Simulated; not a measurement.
Reactions of CH5BFNO (`NB(O)CF`).

Gas-phase electronic energies from the program, PBE0-D4/def2-TZVP geometries. CBS: MP2 limit from def2 TZ/QZ plus the TZ coupled-cluster correction, frozen cores. This one scheme is used for every species. def2 core potentials past Kr. For Br, Sn, Te outer-core shells are correlated without core-valence functions, which leaves a few kJ/mol of doubt a bond. Scalar relativity is left out up to krypton. Each species was taken in one conformer, which may not be the lowest.

Problem. Order these by ΔE at CCSD(T)/CBS, lowest first. (Best estimate.)
A. `NB(O)CF` + `BSC` → `CSB(O)CF` + `BN`
B. `NB(O)CF` + `[SiH3][Al]([Cl])[SnH3]` → `NB(Cl)CF` + `[OH][Al]([SiH3])[SnH3]`
C. `NB(O)CF` + `FC(Cl)Br` → `NB(O)Cl` + `FCC(F)Br`
D. `NB(O)CF` + `N#COCF` → `N#CB(N)O` + `FCOCF`
E. `NB(O)CF` + H₂Te → `NB(O)[TeH]` + `CF`
F. `NB(O)CF` + `[OH][SnH2][CH2][SiH3]` → `NB([SiH3])CF` + `O[CH2][SnH2][OH]`
G. `NB(O)CF` + `F[SiH2]F` → `NB(O)[SiH2]F` + `FCF`
H. `NB(O)CF` + `C=N` → `C=NCF` + `NBO`

Solution. C (-137.2 kJ/mol), D (-117.4 kJ/mol), E (-36.5 kJ/mol), A (+8.3 kJ/mol), H (+18.8 kJ/mol), B (+64.8 kJ/mol), G (+226.1 kJ/mol), F (+243.4 kJ/mol).

Largest T1 diagnostic: 0.014, for `[OH][Al]([SiH3])[SnH3]`.

Wall-clock times of runs on species here (3 to 12 atoms): PBE0-D4/def2-TZVP relaxation (25 runs), 1.4 s to 2.5 min each; PBE0-D4/def2-TZVP vibrational analysis (16 runs), 1.5 s to 2.9 min each. They ran on 2 to 4 threads of various AMD EPYC and Arm Neoverse processors (where recorded). Some hosts were shared, and the program was a development build.
